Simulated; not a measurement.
C3H4OSi, SMILES `C#CC(=O)[SiH3]`. Charge 0, multiplicity 1.

| atom | x (Å) | y (Å) | z (Å) |
| --- | --- | --- | --- |
| C1 | -1.0063 | -1.0755 | 1.8864 |
| C2 | -0.1377 | -0.5203 | 1.2656 |
| C3 | 0.8068 | 0.1540 | 0.3999 |
| O4 | 1.9277 | 0.4407 | 0.7577 |
| Si5 | 0.1651 | 0.5711 | -1.3737 |
| H6 | -1.7560 | -1.5692 | 2.4604 |
| H7 | 1.2523 | 1.2606 | -2.1049 |
| H8 | -1.0351 | 1.4366 | -1.2474 |
| H9 | -0.2167 | -0.6979 | -2.0440 |

Task: List the harmonic frequencies (cm⁻¹, unscaled) at PBE0-D4/def2-TZVP. (Estimate.)

Result: the program gave: 53, 121, 214, 290, 427, 455, 599, 679, 683, 723, 751, 884, 932, 933, 1044, 1733, 2197, 2231, 2241, 2266, 3472.

Task: Is this a minimum?

Result: Yes, all 21 modes are real.

Task: Give the ideal-gas thermochemistry at 298.15 K and 1 bar (rigid rotor, harmonic oscillator; point group Cs, symmetry number 1).

Result: Zero-point energy 137.1 kJ/mol; H(298) − E = 157.1 kJ/mol; entropy 338.2 J/(mol·K), of which translation 164.1, rotation 111.2, vibration 63.0; G(298) − E = 56.2 kJ/mol. Modes under 100 cm⁻¹ are hindered rotations or soft bends, so the harmonic entropy is rough.

Task: And at 400, 500, 600, 800 and 1000 K?

Result: 
```csv
T (K),H − E (kJ/mol),S (J/mol/K),G − E (kJ/mol)
400,168.4,370.7,20.1
500,181.0,398.8,-18.4
600,194.9,424.0,-59.6
800,225.2,467.6,-148.9
1000,258.3,504.5,-246.2
```

Task: Rotational constants (cm⁻¹)?

Result: 0.2105, 0.09638, 0.06768.

Wall times of runs on this molecule (9 atoms): PBE0-D4/def2-TZVP relaxation, 68 s; PBE0-D4/def2-TZVP vibrational analysis, 3 min. They ran on 2 threads of Arm Neoverse V1. The hosts were shared, and the program was a development build.
